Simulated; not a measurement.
Input:
A basis named .json is the Basis Set Exchange file of that set.

Input:
```yaml
crystal:
  periodic: [false, false, false]
  atoms:
    - {symbol: Rb, position_ang: [-0.00000000, -0.00000000, -0.95163916]}
    - {symbol: Cl, position_ang: [0.00000000, 0.00000000, 2.07121463]}
basis:
  gaussian:
    orbitals: def2-QZVPP.json
hamiltonian:
  xc: {name: PBE0}
total_charge: -1
magnetization: {spin_polarized: true, initial_magnetization: 1}
```

Question: Which total energy does the run end on?

Answer: -484.26978 Eh (PBE0/def2-QZVPP). The basis has 133 functions.
